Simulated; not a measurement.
Saddle point of CH$_{8}$F$_{2}$Si, closed shell (CH₆Si ([CH3][SiH3]) + HF + HF → SiH₃F ([F][SiH3]) + CH₄ + HF; bonds formed: Si1–F7, C2–H8, H6–F9; bonds broken: Si1–C2, H6–F7, H8–F9), PBE0-D4/def2-TZVP structure:

| atom | x (Å) | y (Å) | z (Å) |
| --- | --- | --- | --- |
| Si1 | -0.7247 | -0.5308 | -0.7093 |
| C2 | -0.0353 | 0.0144 | 1.1714 |
| H3 | 0.1968 | -1.0920 | -1.7140 |
| H4 | -1.2849 | -1.7524 | -0.0455 |
| H5 | -1.9345 | 0.2139 | -1.1104 |
| H6 | 1.1899 | 0.9974 | -0.9505 |
| F7 | 0.1695 | 1.2457 | -1.2965 |
| H8 | 0.9638 | 0.0617 | 0.3535 |
| F9 | 2.0046 | 0.4564 | -0.3036 |
| H10 | 0.4933 | 0.8641 | 1.6199 |
| H11 | 0.0317 | -0.8658 | 1.8022 |
| H12 | -1.0702 | 0.3872 | 1.1828 |

Energies are electronic, without zero-point energy. Barriers and step energies count from the start structure reached by relaxing down the imaginary mode; all methods use the PBE0-D4 structures, on which another method's saddle can fall below an end. Program: an electronic-structure code. Basis: def2-TZVPP, with def2-QZVPP for the basis limit. Cores are frozen in the correlated methods. B3LYP uses VWN-RPA correlation. Extrapolation: Hartree–Fock as exp(−7.88 √X), correlation as X^−2.97.

```tsv
method	barrier (kJ/mol)	step energy (kJ/mol)
SPW92	89.6	-84.4
PBE-D4	143.1	-100.6
BLYP-D4	163.1	-117.6
r2SCAN-D4	?	-116.9
B97M-V	182.1	-120.3
PBE0-D4	165.7	-106.9
B3LYP-D4	178.1	-121.6
r2SCAN0-D4	168.1	-118.2
BHLYP-D4	202.2	-130.8
CAM-B3LYP-D4	173.9	-124.4
wB97X-V	175.0	-120.8
wB97M-V	?	-118.9
B2PLYP	184.9	-125.4
PBE-QIDH	179.6	-115.6
RPA on PBE	185.0	-126.2
HF	274.1	-154.2
MP2	?	-121.7
CCSD	204.1	-125.9
CCSD(T)	189.8	-121.4
```

Fill in the withheld barriers. (Judge from chemistry; the value comes from the calculation.)

The calculation gives: MP2 180.8; wB97M-V 170.0; r2SCAN-D4 149.9 kJ/mol. Each is the energy of the saddle less that of the start structure, by the same method.

For comparison, the barrier by CCSD(T) at an estimated basis limit (MP2 extrapolated from triple and quadruple zeta, plus CCSD(T) − MP2 in triple zeta) is 188.1 kJ/mol.

The T1 diagnostic stays at or below 0.012.

Labels in which every atom is bracketed show which atoms are joined, not bond orders.

For scale, one of the runs: CCSD(T)/def2-TZVPP, 247 basis functions (an equivalent command: `dft run in.yaml --threads 4`). Hardware: 4 CPU threads, shared host. Wall time 2.5 min; peak host memory 5.2 GiB.
